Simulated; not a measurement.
```yaml
crystal:
  periodic: [false, false, false]
  atoms:
    - {symbol: Li, position_ang: [-2.843430, -0.528624, -1.644854]}
    - {symbol: Li, position_ang: [-0.370303, -1.412081, -0.109685]}
    - {symbol: Li, position_ang: [-0.610144, 1.160034, -0.460917]}
    - {symbol: Li, position_ang: [2.784613, 0.646412, 1.620377]}
    - {symbol: S, position_ang: [1.039264, 0.134258, 0.595070]}
basis:
  gaussian: {orbitals: def2-SVP}
total_charge: 1
magnetization: {spin_polarized: true, initial_magnetization: 1}
hamiltonian: {xc: {name: HF}}
correlation: {method: mp2, frozen_orbitals: {Li: 0}}
scf: {omitted_lower_state_checks: [starts]}
output: {forces: true}
```

```sh
$ dft run in.yaml --threads 4 --pin off --events-out ev --progress --plain --max-ram 3916MiB
```

It prints (some lines left out):

```
Functional definition: HF
Error: "frozen_orbitals" has no count for S
```

Task: What is wrong with this run?

Result: Frozen orbitals are typed for one element alone, and the program wants a count for each (the count typed has to fit that element's core, too). The input was rejected before any iteration.

The run behind this (5 atoms in its input) lasted 0.05 s of wall time on 4 threads of Arm Neoverse V2. The host was shared with other jobs. The program was a development build.
